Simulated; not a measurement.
# Nudged elastic band run: F₃H₃O₂Zr

The input (input.yaml):

```yaml
crystal:
  periodic: [false, false, false]
  atoms:
    - { symbol: Zr, position_ang: [0.020258, 0.058876, 0.019154] }
    - { symbol: O, position_ang: [-0.163084, 0.124273, 2.052466] }
    - { symbol: H, position_ang: [-0.571179, -0.378638, 2.764343] }
    - { symbol: O, position_ang: [1.697825, -0.516418, -0.69722] }
    - { symbol: H, position_ang: [2.591228, -0.691944, -0.997947] }
    - { symbol: F, position_ang: [-0.831098, 1.438173, -1.003406] }
    - { symbol: F, position_ang: [-1.145221, -1.434665, -0.26171] }
    - { symbol: F, position_ang: [1.124592, 1.814754, 1.172721] }
    - { symbol: H, position_ang: [0.69178, 1.32219, 1.9252] }
basis:
  gaussian: { orbitals: def2-SVP }
hamiltonian:
  xc: b3lyp
  dispersion: d4
neb:
  order_check: false
  images: 7
  f_tol: 0.05
  max_iterations: 60
  final_atoms:
    - { symbol: Zr, position_ang: [0.10679352, 0.47130092, -0.14912961] }
    - { symbol: O, position_ang: [0.44283428, -0.09821723, 2.15823905] }
    - { symbol: H, position_ang: [-0.29839752, -0.62271994, 2.4985232] }
    - { symbol: O, position_ang: [1.71825562, -0.44686308, -0.62930974] }
    - { symbol: H, position_ang: [2.52101736, -0.89699982, -0.89652847] }
    - { symbol: F, position_ang: [-0.57279239, 1.1602939, -1.80668581] }
    - { symbol: F, position_ang: [-1.37718804, -0.68966463, 0.31747271] }
    - { symbol: F, position_ang: [0.37311362, 2.15540383, 0.78090772] }
    - { symbol: H, position_ang: [0.50146454, 0.70406707, 2.70011197] }
  initial_path:
    images:
      - { positions_ang: [[0.020258, 0.058876, 0.019154], [-0.163084, 0.124273, 2.052466], [-0.571179, -0.378638, 2.764343], [1.697825, -0.516418, -0.69722], [2.591228, -0.691944, -0.997947], [-0.831098, 1.438173, -1.003406], [-1.145221, -1.434665, -0.26171], [1.124592, 1.814754, 1.172721], [0.69178, 1.32219, 1.9252]] }
      - { positions_ang: [[0.0140538, 0.04065145, 0.01643684], [-0.11806326, 0.10445434, 2.14621688], [-0.65062241, -0.34136341, 2.76812079], [1.75867379, -0.39424732, -0.69747793], [2.50799247, -0.76443171, -0.94709474], [-0.85980089, 1.47453864, -0.92301108], [-1.09393509, -1.48769855, -0.34704893], [1.1420043, 1.81310797, 1.04761307], [0.71479829, 1.2915896, 1.9098461]] }
      - { positions_ang: [[0.00784959, 0.02242689, 0.01371969], [-0.07304251, 0.08463568, 2.23996775], [-0.73006581, -0.30408882, 2.77189858], [1.81952257, -0.27207663, -0.69773586], [2.42475695, -0.83691943, -0.89624249], [-0.88850378, 1.51090428, -0.84261616], [-1.04264918, -1.5407321, -0.43238785], [1.1594166, 1.81146193, 0.92250514], [0.73781657, 1.26098919, 1.8944922]] }
      - { positions_ang: [[0.00164539, 0.00420234, 0.01100253], [-0.02802177, 0.06481703, 2.33371863], [-0.80950922, -0.26681423, 2.77567638], [1.88037136, -0.14990595, -0.69799379], [2.34152142, -0.90940714, -0.84539023], [-0.91720667, 1.54726992, -0.76222124], [-0.99136326, -1.59376565, -0.51772678], [1.17682889, 1.8098159, 0.7973972], [0.76083486, 1.23038879, 1.8791383]] }
      - { positions_ang: [[-0.00455882, -0.01402222, 0.00828538], [0.01699898, 0.04499837, 2.4274695], [-0.88895262, -0.22953964, 2.77945417], [1.94122015, -0.02773527, -0.69825172], [2.25828589, -0.98189486, -0.79453798], [-0.94590956, 1.58363556, -0.68182631], [-0.94007735, -1.64679919, -0.6030657], [1.19424119, 1.80816986, 0.67228927], [0.78385314, 1.19978838, 1.8637844]] }
      - { positions_ang: [[0.02327927, 0.10730857, -0.03106837], [0.1234578, 0.00919447, 2.36016189], [-0.74131385, -0.32783471, 2.70922143], [1.88547901, -0.13251722, -0.68101623], [2.32396876, -0.9606711, -0.8200356], [-0.85263026, 1.47780015, -0.96304119], [-1.04935502, -1.40751555, -0.3729311], [0.9889593, 1.89497835, 0.69944388], [0.71325599, 1.07585805, 2.07286629]] }
      - { positions_ang: [[0.05111735, 0.22863935, -0.07042212], [0.22991663, -0.02660943, 2.29285428], [-0.59367507, -0.42612979, 2.63898868], [1.82973788, -0.23729917, -0.66378073], [2.38965163, -0.93944734, -0.84553323], [-0.75935097, 1.37196473, -1.24425606], [-1.15863269, -1.16823191, -0.1427965], [0.78367741, 1.98178685, 0.72659849], [0.64265884, 0.95192772, 2.28194818]] }
      - { positions_ang: [[0.07895543, 0.34997013, -0.10977586], [0.33637546, -0.06241333, 2.22554666], [-0.44603629, -0.52442486, 2.56875594], [1.77399675, -0.34208113, -0.64654524], [2.45533449, -0.91822358, -0.87103085], [-0.66607168, 1.26612931, -1.52547094], [-1.26791036, -0.92894827, 0.0873381], [0.57839551, 2.06859534, 0.75375311], [0.57206169, 0.82799739, 2.49103008]] }
      - { positions_ang: [[0.10679352, 0.47130092, -0.14912961], [0.44283428, -0.09821723, 2.15823905], [-0.29839752, -0.62271994, 2.4985232], [1.71825562, -0.44686308, -0.62930974], [2.52101736, -0.89699982, -0.89652847], [-0.57279239, 1.1602939, -1.80668581], [-1.37718804, -0.68966463, 0.31747271], [0.37311362, 2.15540383, 0.78090772], [0.50146454, 0.70406707, 2.70011197]] }
```

Command:

```bash
$ dft run input.yaml --threads 4 --pin off --max-ram 5120MiB --backend cpu --events-out ev --progress --plain --runs-dir out
```

Output, in part (warnings, iteration lines, the closing report on the highest movable image, with atoms numbered from 0):

```
NEB end point (image 0): max|allowed force component| = 2.117e-2 eV/Å (the criterion of neb.relax_end_points is 1.000e-2)
NEB end point (image 8): max|allowed force component| = 1.339e-2 eV/Å (the criterion of neb.relax_end_points is 1.000e-2)
NEB iter   1: max|band force component| = 7.209e0 eV/Å  barrier→ = 3.1418 eV  barrier← = 3.8821 eV  Δτ_max = 0.2000 Å  (257 SCF iters)
NEB iter   2: max|band force component| = 2.770e0 eV/Å  barrier→ = 1.4492 eV  barrier← = 2.1895 eV  Δτ_max = 0.2000 Å  (250 SCF iters)
NEB iter   3: max|band force component| = 2.517e0 eV/Å  barrier→ = 0.6896 eV  barrier← = 1.4299 eV  Δτ_max = 0.2000 Å  (224 SCF iters)
NEB iter   4: max|band force component| = 3.233e0 eV/Å  barrier→ = 0.1198 eV  barrier← = 0.8601 eV  Δτ_max = 0.1019 Å  (218 SCF iters)
NEB iter   5: max|band force component| = 9.623e-1 eV/Å  barrier→ = 0.0815 eV  barrier← = 0.8218 eV  Δτ_max = 0.1998 Å  (211 SCF iters)
NEB iter   6: max|band force component| = 1.331e0 eV/Å  barrier→ = 0.1020 eV  barrier← = 0.8423 eV  Δτ_max = 0.0995 Å  (224 SCF iters)
NEB iter   7: max|band force component| = 7.551e-1 eV/Å  barrier→ = 0.0611 eV  barrier← = 0.8014 eV  Δτ_max = 0.1001 Å  (218 SCF iters)
NEB iter   8: max|band force component| = 7.793e-1 eV/Å  barrier→ = 0.0241 eV  barrier← = 0.7643 eV  Δτ_max = 0.1004 Å  (212 SCF iters)
NEB iter   9: max|band force component| = 1.887e0 eV/Å  barrier→ = 0.0220 eV  barrier← = 0.7622 eV  Δτ_max = 0.0501 Å  (210 SCF iters)
NEB iter  10: max|band force component| = 4.206e-1 eV/Å  barrier→ = 0.0194 eV  barrier← = 0.7597 eV  CI = image 1  Δτ_max = 0.1002 Å  (222 SCF iters)
NEB iter  11: max|band force component| = 2.742e-1 eV/Å  barrier→ = 0.0135 eV  barrier← = 0.7538 eV  CI = image 1  Δτ_max = 0.0997 Å  (217 SCF iters)
NEB iter  12: max|band force component| = 1.814e-1 eV/Å  barrier→ = 0.0142 eV  barrier← = 0.7545 eV  CI = image 1  Δτ_max = 0.1000 Å  (217 SCF iters)
NEB iter  13: max|band force component| = 1.679e-1 eV/Å  barrier→ = 0.0104 eV  barrier← = 0.7507 eV  CI = image 1  Δτ_max = 0.1009 Å  (217 SCF iters)
NEB iter  14: max|band force component| = 1.913e-1 eV/Å  barrier→ = 0.0086 eV  barrier← = 0.7489 eV  CI = image 1  Δτ_max = 0.0506 Å  (219 SCF iters)
NEB iter  15: max|band force component| = 1.088e-1 eV/Å  barrier→ = 0.0083 eV  barrier← = 0.7485 eV  CI = image 1  Δτ_max = 0.0500 Å  (222 SCF iters)
NEB iter  16: max|band force component| = 1.452e-1 eV/Å  barrier→ = 0.0077 eV  barrier← = 0.7480 eV  CI = image 1  Δτ_max = 0.0252 Å  (223 SCF iters)
NEB iter  17: max|band force component| = 6.273e-2 eV/Å  barrier→ = 0.0074 eV  barrier← = 0.7477 eV  CI = image 1  Δτ_max = 0.0435 Å  (226 SCF iters)
NEB iter  18: max|band force component| = 3.641e-2 eV/Å  barrier→ = 0.0072 eV  barrier← = 0.7475 eV  CI = image 1  Δτ_max = 0.0000 Å  (429 SCF iters)
Total energy: -13573.88772940 eV, -498.8311733439 hartree
Atom 0 at     0.069885     0.116549     0.006750 Å, force     0.003820     0.003646    -0.008057 eV/Å
Atom 1 at    -0.136362     0.135096     2.079913 Å, force    -0.002133     0.002723     0.001813 eV/Å
Atom 2 at    -0.539311    -0.333901     2.816744 Å, force     0.000134    -0.002263    -0.000043 eV/Å
Atom 3 at     1.722351    -0.486343    -0.734618 Å, force     0.002568    -0.007566     0.012129 eV/Å
Atom 4 at     2.577332    -0.768788    -1.064583 Å, force    -0.002034     0.004451    -0.008179 eV/Å
Atom 5 at    -0.804633     1.426370    -1.081607 Å, force    -0.000477     0.000271     0.000377 eV/Å
Atom 6 at    -1.104155    -1.384528    -0.197981 Å, force    -0.001069    -0.000372     0.001107 eV/Å
Atom 7 at     1.043370     1.805986     1.187562 Å, force    -0.003707    -0.002471     0.000558 eV/Å
Atom 8 at     0.586624     1.226159     1.961420 Å, force     0.002898     0.001582     0.000294 eV/Å
Dipole moment:     0.394779    -0.276562     0.496486 e Å
```

The forces met the threshold. The top lies less than 8 meV above the higher end, about what the thresholds resolve: that end is a shoulder or a very shallow well. A vibrational analysis at the climbing image gives one clearly imaginary mode, 245i cm⁻¹: a first-order saddle point. The orbitals stay closed-shell, which can raise the energy where a bond breaks towards radicals; this wasn't checked here.

Final band (atoms are numbered from 1 in the order of the input):

```tsv
image	path coordinate (Å)	energy (kcal/mol)	F8–H9 (Å)	O2–H9 (Å)
0	0.00	0.0	1.00	1.48
1	0.26	0.2	1.07	1.31
2	0.63	-4.7	1.40	1.05
3	0.99	-11.0	1.73	0.98
4	1.35	-13.5	2.01	0.97
5	1.71	-14.9	2.18	0.97
6	2.07	-16.0	2.29	0.97
7	2.43	-16.8	2.36	0.97
8	2.79	-17.1	2.41	0.97
```

The run took 4.6 min on 4 threads of Arm Neoverse V1, with other jobs on the host, peak memory 0.29 GiB.
